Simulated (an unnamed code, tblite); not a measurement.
Series SiMeX3: gap (eV) at several levels, gas phase, relaxed structures; the unnamed code, xTB through tblite. A dash marks a value that wasn't run or was left out as unsound. The structures are stationary points that may keep the symmetry of their start.

```
                 species    state            geometry  GFN1-xTB  GFN2-xTB  PBE-D4/def2-TZVP  BLYP-D4/def2-TZVP  r2SCAN-D4/def2-TZVP  PBE0-D4/def2-TZVP
        SiMeF3 (CH3F3Si)  singlet     PBE-D4/def2-SVP      8.50      8.44              8.77               8.66                 9.86              11.22
  SiMe(OAc)3 (C7H12O6Si)  singlet     PBE-D4/def2-SVP      4.98      4.61              5.02                  –                 5.64               7.84
 SiMe(NMe2)3 (C7H21N3Si)  singlet  r2SCAN-D4/def2-SVP      6.15      6.06              4.64               4.57                 5.46               6.72
SiMe(OiPr)3 (C10H24O3Si)  singlet     PBE-D4/def2-SVP      8.11      7.84              6.29               6.24                 7.21               8.55
```

Over the 3 species that have every level, the mean is 7.59 at GFN1-xTB, 7.45 at GFN2-xTB, 6.57 at PBE-D4/def2-TZVP, 6.49 at BLYP-D4/def2-TZVP, 7.51 at r2SCAN-D4/def2-TZVP, 8.83 at PBE0-D4/def2-TZVP. Orbital gaps grow with the share of exact exchange and aren't one observable across functionals.

The unnamed code was a development build.
